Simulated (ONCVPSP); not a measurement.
**What one change does to a pseudopotential (U, ONCV)**

```
Element                 : uranium (U)
Generator               : ONCVPSP 4.0.1
Type                    : optimised norm-conserving Vanderbilt (ONCV)
Functional              : PBE
Relativity              : scalar-relativistic
Frozen core             : [Xe] 4f14 5d10
Valence charge          : 14
Reference configuration : 5f3 6s2 6p6 6d1 7s1 (charge +1)
Partial waves           : 6s+7s: rc 2.80 bohr, ncon 4, nbas 7, qcut 3.3 1/bohr, 2 projectors; 6p: rc 2.75 bohr, ncon 5, nbas 9, qcut 4.3 1/bohr, 1 projector; 6d: rc 4.00 bohr, ncon 3, nbas 7, qcut 3.5 1/bohr, 1 projector; 5f: rc 2.00 bohr, ncon 4, nbas 8, qcut 9.2 1/bohr, 1 projector
Local potential         : polynomial inside 1.50 bohr (lpopt 5, dvloc0 3 Ha)
Core correction         : none
```

Change: s: qcut 2.1; p: qcut 2.8; d: qcut 2.3; f: qcut 6.

Cutoffs: the cutoffs (Ha) at which the residual kinetic energy of the hardest occupied pseudo-wave falls to 1 and 0.1 mHa per electron; they do not see the model core or the augmentation charge, which bear on the density cutoff. Errors are all-electron minus pseudo energies relative to the spin-unpolarised reference configuration.

Problem. What does the change do?

Solution. The potential gets harder (31 Ha and 35 Ha → 62 Ha and 72 Ha); of the 4 tests that both files solve, the error grows in 4 and shrinks in 0 by more than 15 % and 0.3 meV (median size 20.9 → 109.3 meV); neither file shows a bound ghost.

```tsv
quantity	base	changed
cutoff, loose	31 Ha	62 Ha
cutoff, tight	35 Ha	72 Ha
loose cutoff by channel	s 4.2 Ha, p 4.8 Ha, d 4.0 Ha, f 31 Ha	s 5.8 Ha, p 5.2 Ha, d 6.1 Ha, f 62 Ha
bound ghosts	none	none
GHOST(+) flags under 300 eV	s at 10.4 eV	s at 12.3 eV, d at 78.9 eV
error for 5f3 6s2 6p6 6d1 7s2, meV [ΔE -6.71 eV]	+2.4	-4.8
error for 5f3 6s2 6p6 6d1 7s0, meV [ΔE 12.05 eV]	-9.7	-27
error for 5f3 6s2 6p6 6d0 7s0, meV [ΔE 30.19 eV]	+32	+210
error for 5f3 6s2 6p6 6d0 7s2 7p1, meV [ΔE -5.11 eV]	+166	+192
s: phases at 2.84 bohr within 0.05 rad from the reference energy up to (Ha; the scan ends near 5)	0.3	0.4
p: phases at 2.79 bohr within 0.05 rad from the reference energy up to (Ha; the scan ends near 5)	-0.3	-0.3
d: phases at 4.07 bohr within 0.05 rad from the reference energy up to (Ha; the scan ends near 5)	0.2	0.0
f: phases at 2.03 bohr within 0.05 rad from the reference energy up to (Ha; the scan ends near 5)	1.0	0.6
```

The phases are scanned on a grid, which can step over a narrow ghost, so a range of agreement may be shorter than given.

Cost: two timed runs behind this needed 4.1 s of wall time each, on one thread (processor not recorded).
